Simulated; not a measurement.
The gradient vanishes at this geometry of [ScH4]− (point group D4h).

```xyz
5

Sc     0.0000     0.0000     0.0000
H      1.9349     0.0000     0.0000
H      0.0000     1.9349     0.0000
H     -1.9349     0.0000     0.0000
H      0.0000    -1.9349     0.0000
```
Charge -1, spin multiplicity 1.

Q: A frequency calculation with PBE/def2-TZVPD, restricted follows. What does it show?

A: Saddle of order 4, 687i, 229i, 93i, 93i cm⁻¹. Vibrational wavenumbers (cm⁻¹): 687i, 229i, 93i, 93i, 669, 1184 (the lowest ones). The lowest imaginary mode moves mainly H2, H3, H4, H5. Stepping along it and relaxing lowers the energy by 29.4 kcal/mol: the bonds are kept, in a shape that is tetrahedral (that point against this one: sorted bond angles differing by up to 71°), and the point group is then Td (minimum).
